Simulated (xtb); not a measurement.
xtb was given this input:
```
$ xtb mol.xyz --gfn 2 --gbsa toluene --json

# file mol.xyz
3

Si    -0.00666824    -0.00277970     0.12275926
H      0.04778718     1.13172388    -0.83406892
H      0.04556812    -1.09280805    -0.88456070
```

What is the computed HOMO-LUMO gap (GFN2-xTB with GBSA(toluene) in xtb)?

2.18 eV

What total energy does GFN2-xTB with GBSA(toluene) give?

-2.6696 Eh

Give the partial charges in atom order at the level GFN2-xTB with GBSA(toluene).

Si1 0.28, H2 -0.14, H3 -0.14

Give the dipole moment at the level GFN2-xTB with GBSA(toluene).

0.38 D
